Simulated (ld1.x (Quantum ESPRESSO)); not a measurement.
## Pseudopotential generation for uranium (U): ultrasoft, LDA (PZ), scalar-relativistic.

```json
{"Element": "U", "Generator": "ld1.x (Quantum ESPRESSO) 7.5", "Type": "ultrasoft", "Functional": "LDA (PZ)", "Relativity": "scalar-relativistic", "Frozen core": "[Xe] 4f14 5d10", "Valence charge": "14", "Reference configuration": "5f3 6s2 6p6 6d1 7s1.5 7p0.5", "Partial waves": "6s (bound): rcut 1.90, rcutus 2.50 bohr; 7s (bound): rcut 1.90, rcutus 2.50 bohr; 6p (bound): rcut 2.45, rcutus 3.05 bohr; 7p (bound): rcut 2.45, rcutus 3.05 bohr; 6d (bound): rcut 3.25, rcutus 4.45 bohr; 6d channel at 0.25 Ry: rcut 3.25, rcutus 4.45 bohr; 5f (bound): rcut 1.75, rcutus 2.10 bohr; 5f channel at 1.95 Ry: rcut 1.75, rcutus 2.10 bohr", "Local potential": "all-electron potential smoothed inside 4.40 bohr (lloc = -1)", "Core correction": "Bessel-smoothed model core inside 1.90 bohr", "Augmentation charge": "PSQ, radius 1.85 bohr"}
```

All-electron outer shells of the reference configuration (LDA (PZ), scalar-relativistic, ld1.x):

| shell | level (eV) | outermost node (bohr) | outermost maximum (bohr) |
| --- | --- | --- | --- |
| 5p | -207.88 | 0.41 | 0.71 |
| 5d | -99.72 | 0.43 | 0.80 |
| 6s | -48.81 | 0.78 | 1.35 |
| 6p | -24.08 | 0.89 | 1.61 |
| 7s | -4.86 | 1.75 | 3.42 |
| 5f | -4.19 | 0.44 | 1.07 |
| 6d | -3.04 | 1.07 | 2.41 |
| 7p | -1.58 | 2.21 | 4.91 |

**Question.** Is a potential produced?

**Answer.** No. ld1.x (Quantum ESPRESSO) 7.5 stopped with "chargeps: negative rho": the spherical valence density built from the smooth waves and the augmentation charge turned negative at some radius.

The calculation behind this lasted 0.2 s of wall time on one thread (processor not recorded).
